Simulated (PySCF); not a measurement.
# Isomerisation enthalpies of C9H12

**What was measured.**

From CRC Handbook of Chemistry and Physics, for the gas at 298.15 K: enthalpy of formation of `Cc1cccc(C)c1C` (1,2,3-trimethylbenzene) -9.5 kJ/mol; enthalpy of formation of `CCc1ccc(C)cc1` (p-ethyltoluene) -3.2 kJ/mol; enthalpy of formation of `CCc1ccccc1C` (o-ethyltoluene) 1.3 kJ/mol; enthalpy of formation of `CC(C)c1ccccc1` 4 kJ/mol; enthalpy of formation of `CCCc1ccccc1` 7.9 kJ/mol.

The runs below try to reproduce these values; the comparison stands at the end.

Differences of these values give the isomerisation enthalpies. Geometries: PBE0-D3(BJ)/def2-SVP; runs in PySCF, gas phase, with a dispersion term only where the level names one. Total electronic energies (Eh):

```json
{"SMILES": "Cc1cccc(C)c1C", "PBE0-D3(BJ)/def2-SVP": "-349.54237", "PBE0/pcSseg-1": "-349.72258"}
{"SMILES": "CCc1ccc(C)cc1", "PBE0-D3(BJ)/def2-SVP": "-349.53966", "PBE0/pcSseg-1": "-349.72147"}
{"SMILES": "CCc1ccccc1C", "PBE0-D3(BJ)/def2-SVP": "-349.53916", "PBE0/pcSseg-1": "-349.72000"}
{"SMILES": "CC(C)c1ccccc1", "PBE0-D3(BJ)/def2-SVP": "-349.53629", "PBE0/pcSseg-1": "-349.71806"}
{"SMILES": "CCCc1ccccc1", "PBE0-D3(BJ)/def2-SVP": "-349.53637", "PBE0/pcSseg-1": "-349.71791"}
```

Zero-point and thermal terms are left out, so the computed numbers are electronic energies.

## Comparison

Relative to `Cc1cccc(C)c1C`, the lowest by measurement, in kJ/mol (measured: enthalpies at 298.15 K; computed: electronic energies):

```csv
SMILES,measured,PBE0-D3(BJ)/def2-SVP,PBE0/pcSseg-1
Cc1cccc(C)c1C,0.0,0.0,0.0
CCc1ccc(C)cc1,6.3,7.1,2.9
CCc1ccccc1C,10.8,8.4,6.8
CC(C)c1ccccc1,13.5,16.0,11.9
CCCc1ccccc1,17.4,15.7,12.2
```

Measured values: -9.5 kJ/mol (298.15 K; CRC Handbook of Chemistry and Physics) for the first row; the others come from the same table. Mean unsigned miss over the other isomers: PBE0-D3(BJ)/def2-SVP 1.8, PBE0/pcSseg-1 3.5 kJ/mol. One conformer stands for `CCc1ccccc1C` and `CCCc1ccccc1`, not necessarily the lowest, while the measurement averages over conformers. Where a level misses, the cause wasn't examined.

Wall times with 21 atoms in the input: PBE0/pcSseg-1 NMR shielding (5 runs), 33 to 40 s each; PBE0-D3(BJ)/def2-SVP geometry optimisation (5 runs), 68 s to 2.3 min each. They ran on one thread (processor not recorded). This isn't a like-for-like benchmark.
